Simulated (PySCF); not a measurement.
MgHF, SMILES [F][MgH]. Heavy atoms are numbered as in [MgH:1][F:3]. Hydrogens are named by the atom that carries them.

Geometry optimised at r2SCAN-D4/def2-TZVPD.

Computed with PySCF with r2SCAN/def2-TZVPD.

Mulliken values depend strongly on the basis, most of all with diffuse functions as here. ESP charges are fitted to the potential on shells at 1.4 to 2.0 van der Waals radii. Atomic charges (e), one atom of each kind:

```
atom       meta-Löwdin    IAO  ESP fit  Mulliken
---------  -----------  -----  -------  --------
Mg1 (MgH)            …   1.45     1.03      0.93
H on Mg1             …  -0.54    -0.44     -0.23
F3                   …  -0.90    -0.60     -0.70
```

### Question
What belongs in the gaps? (An estimate is asked for; the answer gives what the named calculation found.)

### Answer

- Mg1 (MgH), meta-Löwdin: 1.36
- H on Mg1, meta-Löwdin: -0.48
- F3, meta-Löwdin: -0.88
